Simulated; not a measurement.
All-electron atom: the thorium ion Th19+ in [Xe] 4f14 5d3 (the NIST ground configuration).

Calculated with a radial shooting solver on a logarithmic mesh with Libxc functionals: non-relativistic Kohn-Sham, LDA (Slater exchange, Perdew-Wang correlation), spin-unpolarised, spherical densities, point nucleus; relativity is left out, which matters for an element this heavy.

Energy parts (hartree):
part                       energy
total                 -24230.7949
kinetic                24224.6087
electron-nucleus      -56466.7351
Hartree                 8405.9728
exchange-correlation    -394.6413

Orbitals (lengths in bohr, moments of r in powers of bohr; r(max) is where P^2 peaks):
orbital  occ.  eigenvalue (hartree)   r(max)
1s          2             -3538.973  0.01116
2s          2             -622.8048  0.06044
2p          6             -602.7012  0.04677
3s          2             -166.2567   0.1636
3p          6             -156.4506   0.1533
3d         10             -138.0947   0.1195
4s          2             -51.66707   0.3575
4p          6             -47.17829   0.3542
4d         10             -38.81279   0.3418
4f         14             -27.25903   0.2907
5s          2             -21.11315   0.7244
5p          6             -19.30031   0.7434
5d          3             -16.06463   0.7858
6s          0             -11.39167    1.316
6p          0             -10.58172    1.369

The highest occupied level is 5d at -437.14 eV. The electron density at the nucleus is 5.251e+05 e/bohr^3.

Time and hardware: the run behind this needed 0.12 s on one thread (processor not recorded).
